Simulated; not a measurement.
Calculated with an electronic-structure code (gas phase, PBE0-D4/def2-TZVP geometries, no zero-point term in ΔE). CBS: MP2 limit from def2 TZ/QZ plus the TZ coupled-cluster correction, frozen cores. This one scheme is used for every species. DFT in def2-TZVPP. For Se outer-core shells are correlated without core-valence functions, which leaves a few kJ/mol of doubt a bond. Scalar relativity is left out up to krypton. Each species was taken in one conformer, which may not be the lowest.

`CBC=[Se]` + NH₃ → `NC=[Se]` + `BC`  (substitution at a C–B bond)

| species | BHLYP energy (Eh) |
| --- | --- |
| `CBC=[Se]` | -2505.54535 |
| NH₃ | -56.54749 |
| `NC=[Se]` | -2496.17424 |
| `BC` | -65.92416 |

Task: Work out ΔE.

Result: ΔE = (-2496.17424) + (-65.92416) − (-2505.54535) − (-56.54749) = -0.00556 Eh = -3.5 kcal/mol. CCSD(T)/CBS gives +3.4 kcal/mol.

Task: What do rigid-rotor, harmonic-oscillator terms from PBE0-D4/def2-TZVP frequencies (298.15 K, 1 bar) make of the CCSD(T)/CBS value? (Estimate.)

Result: Computed: ΔZPE = +0.3 kcal/mol, ΔH = +3.0 kcal/mol, ΔS = 5 J/(mol·K), ΔG = +2.6 kcal/mol.

Largest T1 diagnostic among the species: 0.018.

From BLYP to BHLYP (50 % exact exchange), in def2-TZVPP and without D4, ΔE moves by −2.3 kcal/mol. In def2-TZVPP, CCSD(T) changes the Hartree–Fock value by +9.8 kcal/mol (the triples alone add +1.3 kcal/mol) and MP2 changes it by +9.7 kcal/mol.

Wall-clock times of runs on species here (4 to 9 atoms): PBE0-D4/def2-TZVPP single point (4 runs), 0.46 to 4.2 s each; PBE0-D4/def2-TZVP vibrational analysis (4 runs), 7.5 s to 3.2 min each. They ran on 2 threads of AMD EPYC 7R13 or Arm Neoverse V1 (where recorded). Some hosts were shared, so the times are rough. The program was a development build.
